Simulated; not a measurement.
S IV, 13 electrons, occupied as [Ne] 3s2 3p1. Calculated with a radial shooting solver on a logarithmic mesh with Libxc functionals: scalar-relativistic Kohn-Sham, PBEsol, spin-polarised, spherical densities, point nucleus; open shells are filled with parallel spins first.

Unscreened Slater integrals over Kohn-Sham orbitals (cm^-1). They are taken over the spin-up orbitals. Empty in this configuration: 3d.

F0(3p,3p): 119350
F2(3p,3p): 61284
F0(3p,3s): 124290
G1(3p,3s): 83458
F0(3p,2p): 160980
F2(3p,2p): 29631
G0(3p,2p): 12252
G2(3p,2p): 12257
F0(3p,2s): 158910
G1(3p,2s): 9448.5
F0(3p,3d): 108700
F2(3p,3d): 54133
G1(3p,3d): 67942
G3(3p,3d): 41595
F0(3s,3s): 129980
F0(3s,2p): 171660
G1(3s,2p): 13717
F0(3s,2s): 170030
G0(3s,2s): 10946
F0(3s,3d): 112570
G2(3s,3d): 51888
F0(2p,2p): 456600
F2(2p,2p): 211240
F0(2p,2s): 431950
G1(2p,2s): 255850
F0(2p,3d): 134240
F2(2p,3d): 19923
G1(2p,3d): 12017
G3(2p,3d): 6744.7
F0(2s,2s): 415700
F0(2s,3d): 134120
G2(2s,3d): 9745.0
F0(3d,3d): 100640
F2(3d,3d): 50194
F4(3d,3d): 32071

Derived for the open shells (J is the average intra-shell exchange parameter used in DFT+U). 3p: J = F2/5 = 12260 cm^-1.

Run time: the run behind this took 0.14 s of wall time on one thread (processor not recorded).
